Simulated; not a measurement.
Problem. Ac+, 88 electrons, occupied as [Rn] 7s2 (the NIST ground configuration). Method: Dirac Kohn-Sham, SOGGA, spin-unpolarised, spherical densities, finite nucleus; Fermi nuclear charge, rms radius 5.6697 fm; computed with a radial shooting solver on a logarithmic mesh with Libxc functionals. Some entries of the table are withheld. Estimate them.

orbital  occ.  eigenvalue (hartree)  <r^2> (bohr^2)  <1/r> (bohr^-1)
1s1/2       2             -3922.219       0.0002876            115.6
2s1/2       2             -723.5959        0.004259            29.02
2p1/2       2                   (1)             (2)              (3)
2p3/2       4                   (4)             (5)              (6)
3s1/2       2             -180.5932         0.02754            10.59
3p1/2       2             -168.6596             (7)            10.51
3p3/2       4             -141.4097             (8)            8.647
3d3/2       4             -122.0408         0.02335            8.551
3d5/2       6             -116.4161         0.02500            8.162
4s1/2       2             -45.03878          0.1289            4.534
4p1/2       2             -39.69483          0.1291            4.427
4p3/2       4             -32.71139          0.1576            3.784
4d3/2       4             -24.06801          0.1588            3.600
4d5/2       6             -22.77292          0.1681            3.463
4f5/2       6             -11.44278          0.1666              (9)
4f7/2       8             -11.11660          0.1714             (10)
5s1/2       2              -9.85749          0.5718            1.981
5p1/2       2              -7.84106            (11)            1.869
5p3/2       4              -6.27165            (12)            1.634
5d3/2       4              -3.32248           1.016            1.403
5d5/2       6              -3.09534           1.081            1.353
6s1/2       2              -1.73930           2.855           0.8270
6p1/2       2              -1.17692           3.627           0.7283
6p3/2       4              -0.92518           4.612           0.6352
7s1/2       2              -0.33809           17.25           0.3201

Solution. 
(1) 2p1/2 eigenvalue (hartree): -697.6239
(2) 2p1/2 <r^2> (bohr^2): 0.002952
(3) 2p1/2 <1/r> (bohr^-1): 29.00
(4) 2p3/2 eigenvalue (hartree): -578.2699
(5) 2p3/2 <r^2> (bohr^2): 0.004121
(6) 2p3/2 <1/r> (bohr^-1): 21.93
(7) 3p1/2 <r^2> (bohr^2): 0.02480
(8) 3p3/2 <r^2> (bohr^2): 0.03098
(9) 4f5/2 <1/r> (bohr^-1): 3.180
(10) 4f7/2 <1/r> (bohr^-1): 3.129
(11) 5p1/2 <r^2> (bohr^2): 0.6284
(12) 5p3/2 <r^2> (bohr^2): 0.7701

Timing: the run behind this took 0.23 s of wall time on one thread (processor not recorded).
